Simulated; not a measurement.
Reaction (formal exchange of groups at the Si–Si bond): `CO[Si]([SiH3])(Cl)Cl` + `[CH2]1[NH][AlH]1` → `[SiH3][CH]1[NH][AlH]1` + `CO[SiH](Cl)Cl`

Program: an electronic-structure code. Geometries: PBE0-D4/def2-TZVP. ΔE: electronic, gas phase. CCSD(T)/CBS is the MP2 limit (def2-TZVPP, def2-QZVPP) plus CCSD(T) − MP2 in def2-TZVPP, frozen cores. Functionals use def2-TZVPP. B3LYP here is the variant with VWN-RPA as its local correlation; programs differ in this. Each species was taken in one conformer, which may not be the lowest.

```csv
level,ΔE (kJ/mol)
B3LYP-D4,-1.0
PBE-QIDH,-6.6
CCSD/def2-SVP,-7.7
CCSD/def2-TZVPP,-8.0
```

(1) What does CCSD(T)/CBS give? (An estimate is asked.)

Largest T1 diagnostic among the species: 0.015.

Answers

(1) Computed: -7.2 kJ/mol. The listed levels differ from it by 6.2, 0.6, -0.5, -0.8 kJ/mol.

Leaving LDA and LC-ωPBE aside and taking each functional with its dispersion term where it has one, the values, not all of them listed here, spread over 16.0 kJ/mol, from ωB97M-V to PBE-D4. LDA lies −3.3 kJ/mol from PBE without D4. From PBE to PBE0 (25 % exact exchange), in def2-TZVPP and without D4, ΔE moves by −4.2 kJ/mol.

CCSD(T)/CBS has its own doubt, a few kJ/mol and more with outer-core shells, so smaller differences from it don't rank the levels.

Wall times of runs on species here (7 to 12 atoms): PBE-D4/def2-TZVPP single point (4 runs), 1.4 to 15 s each; PBE0-D4/def2-TZVP vibrational analysis (3 runs), 42 s to 2.3 min each. They ran on 2 to 4 threads of various Arm Neoverse and Intel Xeon processors (where recorded). Some hosts were shared with other jobs. The program was a development build.
